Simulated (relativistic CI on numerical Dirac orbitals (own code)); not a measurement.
Line list: Electric-dipole lines, Ac XXXIII

Method of calculation: Dirac-Coulomb-Breit CI, orbitals from a KLI potential per configuration, a model potential for QED, unscaled Slater integrals (own radial code, finite nucleus).

CI space (outside the closed core [Ar] 3d10): 4s2.4p6.4d10.4f11, 4s2.4p6.4d10.4f10.5s, 4s2.4p6.4d9.4f12, 4s2.4p6.4d10.4f9.5s2, 4s2.4p6.4d10.4f10.5p, 4s2.4p6.4d8.4f13, 4s2.4p6.4d10.4f9.5s.5p, 4s2.4p5.4d10.4f12, 4s2.4p6.4d10.4f10.5d, 4s2.4p6.4d10.4f9.5p2, 4s2.4p6.4d9.4f11.5s, 4s2.4p6.4d9.4f10.5s2, 4s.4p6.4d10.4f12, 4s2.4p4.4d10.4f13, 4s2.4p6.4d10.4f10.6s, 4s2.4p5.4d9.4f13, 4p6.4d10.4f13, 4s.4p6.4d9.4f13, 4s.4p6.4d10.4f11.5s, 4s.4p5.4d10.4f13. Levels of other configurations are missing.

| λ vac (Å) | Lower | Upper | A (s⁻¹) | E lower (cm⁻¹) | E upper (cm⁻¹) |
| --- | --- | --- | --- | --- | --- |
| 188.60 | 4s2.4p6.4d10.4f10.5s 6I_17/2 [42] | 4s2.4p6.4d10.4f10.5p 4K°_17/2 [248] | 1.47e+10 | 1344745 | 1874959 |
| 189.14 | 4s2.4p6.4d10.4f10.5s 6G_13/2 [60] | 4s2.4p6.4d10.4f10.5p 4H°_13/2 [274] | 1.40e+10 | 1461545 | 1990255 |
| 190.57 | 4s2.4p6.4d10.4f10.5s 4G_11/2 [44] | 4s2.4p6.4d10.4f10.5p 4G°_11/2 [252] | 1.46e+10 | 1394844 | 1919583 |
| 190.63 | 4s2.4p6.4d10.4f10.5s 4K_17/2 [56] | 4s2.4p6.4d10.4f10.5p 4K°_17/2 [265] | 1.34e+10 | 1447180 | 1971760 |
| 190.68 | 4s2.4p6.4d10.4f10.5s 4M_21/2 [78] | 4s2.4p6.4d10.4f10.5p 2N°_21/2 [289] | 1.25e+10 | 1493596 | 2018042 |
| 190.69 | 4s2.4p6.4d10.4f10.5s 6I_15/2 [49] | 4s2.4p6.4d10.4f10.5p 4K°_15/2 [258] | 1.37e+10 | 1416698 | 1941107 |
| 190.71 | 4s2.4p6.4d10.4f10.5s 4L_19/2 [66] | 4s2.4p6.4d10.4f10.5p 2M°_19/2 [279] | 1.28e+10 | 1473797 | 1998154 |
| 191.49 | 4s2.4p6.4d10.4f10.5s 2N_21/2 [155] | 4s2.4p6.4d10.4f10.5p 2M°_19/2 [366] | 2.54e+10 | 1612603 | 2134831 |
| 191.54 | 4s2.4p6.4d10.4f10.5s 4M_21/2 [78] | 4s2.4p6.4d10.4f10.5p 4L°_19/2 [287] | 2.42e+10 | 1493596 | 2015684 |
| 191.78 | 4s2.4p6.4d10.4f10.5s 4M_19/2 [124] | 4s2.4p6.4d10.4f10.5p 4L°_17/2 [337] | 2.31e+10 | 1565560 | 2087001 |
| 191.82 | 4s2.4p6.4d10.4f10.5s 2K_15/2 [102] | 4s2.4p6.4d10.4f10.5p 2I°_13/2 [311] | 2.05e+10 | 1536469 | 2057786 |
| 191.85 | 4s2.4p6.4d10.4f10.5s 4L_19/2 [66] | 4s2.4p6.4d10.4f10.5p 4K°_17/2 [276] | 2.35e+10 | 1473797 | 1995050 |
| 191.88 | 4s2.4p6.4d10.4f10.5s 4I_15/2 [117] | 4s2.4p6.4d10.4f10.5p 4H°_13/2 [327] | 2.33e+10 | 1556231 | 2077379 |
| 191.99 | 4s2.4p6.4d10.4f10.5s 4K_17/2 [109] | 4s2.4p6.4d10.4f10.5p 4I°_15/2 [322] | 2.10e+10 | 1546842 | 2067707 |
| 192.33 | 4s2.4p6.4d10.4f10.5s 4H_13/2 [47] | 4s2.4p6.4d10.4f10.5p 4G°_11/2 [255] | 2.12e+10 | 1412059 | 1931986 |
| 192.34 | 4s2.4p6.4d10.4f10.5s 4K_17/2 [56] | 4s2.4p6.4d10.4f10.5p 4I°_15/2 [264] | 2.29e+10 | 1447180 | 1967080 |
| 192.39 | 4s2.4p6.4d10.4f10.5s 4I_15/2 [75] | 4s2.4p6.4d10.4f10.5p 2K°_15/2 [284] | 1.33e+10 | 1488540 | 2008319 |
| 192.50 | 4s2.4p6.4d10.4f10.5s 6I_17/2 [42] | 4s2.4p6.4d10.4f10.5p 6H°_15/2 [247] | 2.42e+10 | 1344745 | 1864223 |
| 192.78 | 4s2.4p6.4d10.4f10.5s 4K_11/2 [84] | 4s2.4p6.4d10.4f10.5p 2K°_13/2 [293] | 1.90e+10 | 1508273 | 2027004 |
| 192.84 | 4s2.4p6.4d10.4f10.5s 2L_17/2 [93] | 4s2.4p6.4d10.4f10.5p 2K°_15/2 [301] | 2.19e+10 | 1526677 | 2045251 |
| 192.86 | 4s2.4p6.4d10.4f10.5s 4I_15/2 [75] | 4s2.4p6.4d10.4f10.5p 4I°_13/2 [283] | 2.23e+10 | 1488540 | 2007038 |
| 192.94 | 4s2.4p6.4d10.4f10.5s 4F_9/2 [52] | 4s2.4p6.4d10.4f10.5p 4D°_7/2 [259] | 2.55e+10 | 1430026 | 1948334 |
| 193.01 | 4s2.4p6.4d10.4f10.5s 4I_13/2 [95] | 4s2.4p6.4d10.4f10.5p 2H°_11/2 [303] | 2.30e+10 | 1529067 | 2047186 |
| 193.13 | 4s2.4p6.4d10.4f10.5s 6I_15/2 [49] | 4s2.4p6.4d10.4f10.5p 6H°_13/2 [256] | 2.09e+10 | 1416698 | 1934489 |
| 193.18 | 4s2.4p6.4d10.4f10.5s 4G_11/2 [44] | 4s2.4p6.4d10.4f10.5p 4F°_9/2 [251] | 2.48e+10 | 1394844 | 1912489 |
| 193.41 | 4s2.4p6.4d10.4f10.5s 4K_13/2 [76] | 4s2.4p6.4d10.4f10.5p 2K°_15/2 [284] | 2.12e+10 | 1491274 | 2008319 |
| 193.47 | 4s2.4p6.4d10.4f10.5s 4M_15/2 [113] | 4s2.4p6.4d10.4f10.5p 4N°_17/2 [319] | 2.12e+10 | 1549375 | 2066262 |
| 193.55 | 4s2.4p6.4d10.4f10.5s 2L_15/2 [94] | 4s2.4p6.4d10.4f10.5p 2M°_17/2 [302] | 2.24e+10 | 1528858 | 2045532 |
| 193.56 | 4s2.4p6.4d10.4f10.5s 2N_19/2 [158] | 4s2.4p6.4d10.4f10.5p 2O°_21/2 [365] | 2.51e+10 | 1614664 | 2131304 |
| 193.62 | 4s2.4p6.4d10.4f10.5s 2K_13/2 [105] | 4s2.4p6.4d10.4f10.5p 2L°_15/2 [310] | 1.80e+10 | 1540891 | 2057358 |
| 193.74 | 4s2.4p6.4d10.4f10.5s 4M_17/2 [129] | 4s2.4p6.4d10.4f10.5p 4N°_19/2 [333] | 2.31e+10 | 1568446 | 2084607 |
| 193.81 | 4s2.4p6.4d10.4f10.5s 6F_11/2 [59] | 4s2.4p6.4d10.4f10.5p 6D°_9/2 [266] | 2.15e+10 | 1457815 | 1973785 |
| 193.95 | 4s2.4p6.4d10.4f10.5s 2F_7/2 [55] | 4s2.4p6.4d10.4f10.5p 2G°_9/2 [263] | 1.70e+10 | 1445184 | 1960769 |
| 194.00 | 4s2.4p6.4d10.4f10.5s 4F_9/2 [54] | 4s2.4p6.4d10.4f10.5p 2F°_7/2 [261] | 2.33e+10 | 1440663 | 1956120 |
| 194.04 | 4s2.4p6.4d10.4f10.5s 6I_11/2 [50] | 4s2.4p6.4d10.4f10.5p 4H°_13/2 [257] | 1.84e+10 | 1424723 | 1940080 |
| 194.05 | 4s2.4p6.4d10.4f10.5s 2I_13/2 [120] | 4s2.4p6.4d10.4f10.5p 4M°_15/2 [325] | 2.09e+10 | 1560559 | 2075903 |
| 194.14 | 4s2.4p6.4d10.4f10.5s 6G_13/2 [60] | 4s2.4p6.4d10.4f10.5p 6F°_11/2 [268] | 1.55e+10 | 1461545 | 1976649 |
| 194.15 | 4s2.4p6.4d10.4f10.5s 4H_7/2 [53] | 4s2.4p6.4d10.4f10.5p 4G°_9/2 [260] | 1.67e+10 | 1438963 | 1954027 |
| 194.36 | 4s2.4p6.4d10.4f10.5s 4I_15/2 [57] | 4s2.4p6.4d10.4f10.5p 4K°_17/2 [265] | 2.10e+10 | 1457244 | 1971760 |
| 194.76 | 4s2.4p6.4d10.4f10.5s 2L_17/2 [73] | 4s2.4p6.4d10.4f10.5p 2M°_19/2 [279] | 2.16e+10 | 1484697 | 1998154 |
| 194.84 | 4s2.4p6.4d10.4f10.5s 2M_19/2 [83] | 4s2.4p6.4d10.4f10.5p 2N°_21/2 [289] | 2.34e+10 | 1504806 | 2018042 |
| 194.99 | 4s2.4p6.4d10.4f10.5s 2G_9/2 [45] | 4s2.4p6.4d10.4f10.5p 4G°_11/2 [252] | 2.04e+10 | 1406738 | 1919583 |
| 195.36 | 4s2.4p6.4d10.4f10.5s 4I_13/2 [51] | 4s2.4p6.4d10.4f10.5p 4K°_15/2 [258] | 1.63e+10 | 1429228 | 1941107 |
| 195.67 | 4s2.4p6.4d10.4f10.5s 4I_15/2 [43] | 4s2.4p6.4d10.4f10.5p 4K°_17/2 [248] | 2.09e+10 | 1363899 | 1874959 |
| 199.87 | 4s2.4p6.4d10.4f10.5s 4I_15/2 [43] | 4s2.4p6.4d10.4f10.5p 6H°_15/2 [247] | 8.89e+09 | 1363899 | 1864223 |

Terms are leading LS components. Brackets give the number of a level in order of energy, since labels repeat. The list gives strong lines, with weight on those to low levels, without lines whose two gauges differ by over a factor of 2.5, among the lowest 400 of 9793 levels, so that lines to higher ones, which can be the strongest, are missing. Levels whose partners in the same complex of configurations lie outside the list can be far off, and so can their lines. Rates are taken at the computed energies, electric ones in the length gauge.

At this charge energies of transitions that change n are usually good to better than 1 %, and those within a shell (Δn = 0) to a few per cent. Terms inside the open d or f shell come out 10 to 20 % too wide with unscaled integrals.

LS names give the leading component of a level, which can be under half, so a name can repeat, a term be missing and a line seem to break the LS rules.

Time and hardware: the run behind this needed 28 s of wall time on one thread (processor not recorded).
